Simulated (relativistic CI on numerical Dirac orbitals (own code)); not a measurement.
Method of calculation: Dirac-Coulomb-Breit CI, orbitals from a KLI potential per configuration, a model potential for QED, unscaled Slater integrals (own radial code, finite nucleus).

Configuration list (outside the closed core [Kr] 4d10 4f14 5s2): 5p6.5d10.6s, 5p6.5d10.6p, 5p6.5d10.5f, 5p6.5d10.6d, 5p6.5d9.6s.5f, 5p6.5d10.6f, 5p6.5d9.6s2, 5p6.5d10.6g, 5p6.5d10.7s, 5p6.5d9.6s.6p, 5p6.5d10.7p, 5p6.5d9.6s.5g, 5p6.5d10.5g, 5p6.5d10.7d, 5p6.5d10.8s, 5p5.5d10.6s.5f, 5p6.5d9.6s.6d, 5p6.5d10.8p, 5p6.5d10.9s, 5p6.5d9.6s.7s. Double excitations out of closed p, d and f shells are left out; levels of such configurations are missing from the list, as are those of other unlisted configurations, and high levels can miss mixing partners.

At this charge transitions that keep the count of f electrons are usually good to a few per cent. Levels and lines within the n = 5 or 6 shells can be off by up to 10 % or somewhat more, and those that change n by about 2 %, since core polarisation is missing. Levels that differ in their count of f electrons can be misplaced by several ten thousand cm⁻¹, since the correlation energy of f electrons is missing or only estimated; rates across such gaps can be off by orders of magnitude.

Outline of the computed level scheme of Pa XIII. Lowest level of each configuration: 5p6.5d10.6s 2S_1/2 at 0.000 eV; 5p6.5d10.6p 2P°_1/2 at 21.060 eV; 5p6.5d10.5f 2F°_5/2 at 35.492 eV; 5p6.5d9.6s2 2D_5/2 at 66.190 eV; 5p6.5d10.6d 2D_3/2 at 66.464 eV; 5p6.5d9.6s.6p 4P°_5/2 at 83.883 eV; 5p6.5d10.7s 2S_1/2 at 85.794 eV; 5p6.5d10.7p 2P°_1/2 at 95.208 eV; 5p6.5d9.6s.5f 4P°_1/2 at 95.488 eV.

Some strong electric-dipole decays among the lowest 45 levels: 5p6.5d9.6s.6p 2P°_1/2 → 5p6.5d10.6s 2S_1/2 (1.1e+11 s⁻¹); 5p6.5d10.6d 2D_3/2 → 5p6.5d10.6p 2P°_1/2 (6.6e+10 s⁻¹); 5p6.5d10.7s 2S_1/2 → 5p6.5d10.6p 2P°_3/2 (6.5e+10 s⁻¹); 5p6.5d9.6s.6p 2D°_3/2 → 5p6.5d10.6s 2S_1/2 (4.1e+10 s⁻¹); 5p6.5d10.6d 2D_5/2 → 5p6.5d10.6p 2P°_3/2 (3.9e+10 s⁻¹); 5p6.5d9.6s.6p 2P°_3/2 → 5p6.5d10.6s 2S_1/2 (3.6e+10 s⁻¹); 5p6.5d9.6s.6p 4D°_1/2 → 5p6.5d10.6s 2S_1/2 (3.5e+10 s⁻¹); 5p6.5d10.7p 2P°_3/2 → 5p6.5d10.6s 2S_1/2 (3.4e+10 s⁻¹).

LS names give the leading component of a level, which can be under half, so a name can repeat, a term be missing and a line seem to break the LS rules.

Timing: the calculation behind this took 1.9 s on one thread of Intel Xeon Platinum 8559C (Emerald Rapids). The host was shared, so the time is rough.
